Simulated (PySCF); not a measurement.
Al, charge -1, singlet (a state made from the parent by changing its charge); PySCF with BLYP/6-31G.

Input for PySCF:
```python
from pyscf import gto, scf, dft

mol = gto.M(
    atom='''
Al    0.000000    0.000000    0.000000
''',
    basis='6-31g',
    charge=-1,
    spin=0,
    verbose=4,
)

mf = dft.RKS(mol)
mf.xc = 'blyp'
mf.kernel()
```

The log (banner, timings and long lists left out):

```
PySCF version 2.14.0

[INPUT] verbose = 4
[INPUT] num. atoms = 1
[INPUT] num. electrons = 14
[INPUT] charge = -1
[INPUT] spin (= nelec alpha-beta = 2S) = 0
[INPUT] symmetry False subgroup None
[INPUT] Mole.unit = angstrom
[INPUT] Symbol           X                Y                Z      unit          X                Y                Z       unit  Magmom
[...]
nuclear repulsion = 0
number of shells = 7
number of NR pGTOs = 46
number of NR cGTOs = 13
basis = 6-31g
ecp = {}

******** <class 'pyscf.dft.rks.RKS'> ********
method = RKS
initial guess = minao
damping factor = 0
level_shift factor = 0
DIIS = <class 'pyscf.scf.diis.CDIIS'>
diis_start_cycle = 1
diis_space = 8
diis_damp = 0
SCF conv_tol = 1e-09
SCF conv_tol_grad = None
SCF max_cycles = 50
direct_scf = True
direct_scf_tol = 1e-13
XC library pyscf.dft.libxc version 7.1.2
    S. Lehtola, C. Steigemann, M. J. T. Oliveira, and M. A. L. Marques,  SoftwareX 7, 1–5 (2018)
XC functionals = blyp
    A. D. Becke,  Phys. Rev. A 38, 3098 (1988)
    C. Lee, W. Yang, and R. G. Parr,  Phys. Rev. B 37, 785 (1988)
    B. Miehlich, A. Savin, H. Stoll, and H. Preuss,  Chem. Phys. Lett. 157, 200 (1989)
radial grids:
    Treutler-Ahlrichs [JCP 102, 346 (1995); DOI:10.1063/1.469408] (M4) radial grids

becke partition: Becke, JCP 88, 2547 (1988); DOI:10.1063/1.454033
pruning grids: <function nwchem_prune>
grids dens level: 3
symmetrized grids: False
atomic radii adjust function: <function treutler_atomic_radii_adjust>
small_rho_cutoff = 0
Set gradient conv threshold to 3.16228e-05
Initial guess from minao.
tot grids = 19184
init E= -242.332240900802

WARN: HOMO -0.0795151300882573 == LUMO -0.0795151300882564

cycle= 1 E= -242.303207749618  delta_E= 0.029  |g|= 0.119  |ddm|= 1.17

WARN: HOMO 0.141125863190994 == LUMO 0.141126393739351

cycle= 2 E= -242.313171888491  delta_E= -0.00996  |g|= 0.0819  |ddm|= 2.04
[...]
cycle= 3 E= -242.318060351151  delta_E= -0.00489  |g|= 0.0237  |ddm|= 2.01
[...]
cycle= 4 E= -242.318380871886  delta_E= -0.000321  |g|= 0.0146  |ddm|= 1.92
[...]
cycle= 5 E= -242.318214668781  delta_E= 0.000166  |g|= 0.0191  |ddm|= 1.92
[...]
cycle= 6 E= -242.318390168422  delta_E= -0.000175  |g|= 0.0142  |ddm|= 1.92
[...]
cycle= 7 E= -242.318171158459  delta_E= 0.000219  |g|= 0.0201  |ddm|= 1.92
[...]
cycle= 8 E= -242.318075323432  delta_E= 9.58e-05  |g|= 0.0222  |ddm|= 0.0105
[...]
cycle= 9 E= -242.317989458187  delta_E= 8.59e-05  |g|= 0.0243  |ddm|= 1.91
[...]
[...]
[...]
cycle= 25 E= -242.318227814827  delta_E= -0.000347  |g|= 0.0186  |ddm|= 0.681
[...]
cycle= 26 E= -242.318262661677  delta_E= -3.48e-05  |g|= 0.0177  |ddm|= 1.79
[...]
cycle= 27 E= -242.318397030814  delta_E= -0.000134  |g|= 0.014  |ddm|= 0.404
[...]
cycle= 28 E= -242.318220086165  delta_E= 0.000177  |g|= 0.019  |ddm|= 1.83

WARN: HOMO 0.113914836043102 == LUMO 0.114352656157074

cycle= 29 E= -242.318203544529  delta_E= 1.65e-05  |g|= 0.0196  |ddm|= 0.647

WARN: HOMO 0.113230499261989 == LUMO 0.114140170566731

cycle= 30 E= -242.318156372919  delta_E= 4.72e-05  |g|= 0.0207  |ddm|= 1.55

WARN: HOMO 0.113484174715367 == LUMO 0.11437358522746

cycle= 31 E= -242.318177720671  delta_E= -2.13e-05  |g|= 0.0202  |ddm|= 0.496

WARN: HOMO 0.113180251941659 == LUMO 0.113736688458011

cycle= 32 E= -242.318152873552  delta_E= 2.48e-05  |g|= 0.0209  |ddm|= 0.135
[...]
cycle= 33 E= -242.317986016368  delta_E= 0.000167  |g|= 0.0243  |ddm|= 0.148
[...]
cycle= 34 E= -242.317812504945  delta_E= 0.000174  |g|= 0.0274  |ddm|= 1.91
[...]
cycle= 35 E= -242.31811276015  delta_E= -0.0003  |g|= 0.0216  |ddm|= 1.21

WARN: HOMO 0.112170500446438 == LUMO 0.112775081530102

cycle= 36 E= -242.318073908614  delta_E= 3.89e-05  |g|= 0.0226  |ddm|= 0.585
[...]
cycle= 37 E= -242.318186892746  delta_E= -0.000113  |g|= 0.0199  |ddm|= 1.75
[...]
cycle= 38 E= -242.31819536214  delta_E= -8.47e-06  |g|= 0.0197  |ddm|= 0.106
[...]
cycle= 39 E= -242.318398120733  delta_E= -0.000203  |g|= 0.0138  |ddm|= 1.11
[...]
cycle= 40 E= -242.318244911296  delta_E= 0.000153  |g|= 0.0185  |ddm|= 1.92
[...]
cycle= 41 E= -242.318163166515  delta_E= 8.17e-05  |g|= 0.0205  |ddm|= 1.71
[...]
cycle= 42 E= -242.318175421671  delta_E= -1.23e-05  |g|= 0.0202  |ddm|= 0.0522
[...]
cycle= 43 E= -242.318462312211  delta_E= -0.000287  |g|= 0.0117  |ddm|= 1.72
[...]
cycle= 44 E= -242.318324891321  delta_E= 0.000137  |g|= 0.0162  |ddm|= 1.91
[...]
cycle= 45 E= -242.318358850553  delta_E= -3.4e-05  |g|= 0.0152  |ddm|= 1.92
[...]
cycle= 46 E= -242.318339177564  delta_E= 1.97e-05  |g|= 0.0158  |ddm|= 0.143
[...]
cycle= 47 E= -242.318364652719  delta_E= -2.55e-05  |g|= 0.015  |ddm|= 0.267
[...]
cycle= 48 E= -242.318338080319  delta_E= 2.66e-05  |g|= 0.0159  |ddm|= 1.88
[...]
cycle= 49 E= -242.318395787548  delta_E= -5.77e-05  |g|= 0.0141  |ddm|= 0.504
[...]
cycle= 50 E= -242.318300059851  delta_E= 9.57e-05  |g|= 0.017  |ddm|= 1.84
SCF not converged.
SCF energy = -242.318300059851
```

The run did not converge; its last values are not results.
